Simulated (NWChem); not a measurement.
|  | SMILES | formula | geometry optimised at |
|---|---|---|---|
| A | Cl[Si@@H](N)[SiH3] | Si2NH6Cl | B3LYP/6-31G* (spherical d) |
| B | C=C1OC(=O)[SiH2]1 | C3H4O2Si | PBE0/def2-SVP |
| C | [SiH3][O][Mo](=[S])(=[O])[SH] | MoSiH4S2O2 | PBE0/def2-SVP |
| D | Oc1ccco1 | C4H4O2 | PBE0/def2-SVP |

Question: Rank by dipole moment, lowest first, as NWChem gives it at revPBE/def2-SVP; def2 core potentials past Kr. Flexible species stand in one conformer each, which need not be the lowest.

Answer: D (1.77 D), A (2.07 D), C (2.89 D), B (3.28 D)
